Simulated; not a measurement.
Harmonic frequencies (cm⁻¹) at PBE0-D4/def2-TZVP from the program: 173, 183, 399, 415, 480, 502, 538, 545, 613, 663, 779, 783, 827, 853, 893, 912, 969, 986, 999, 1002, 1042, 1061, 1150, 1165, 1247, 1259, 1293, 1348, 1414, 1420, 1468, 1517, 1554, 1635, 1643, 1683, 3158, 3176, 3193, 3205, 3217, 3222.

Problem. Which molecule is it?
A. `c1ccc2nccnc2c1`
B. `CCC(=O)[O-]`
C. `CN=C=S`
D. `CC#CC#CC1CC1`

Solution. A.

Wall-clock times of runs on species here: PBE0-D4/def2-TZVP vibrational analysis (3 runs), 75 s to 3.3 min each. They ran on 2 threads of AMD EPYC 7R13, plus one NVIDIA H100 GPU for 2 of the runs. Shared hosts and GPUs; development build.
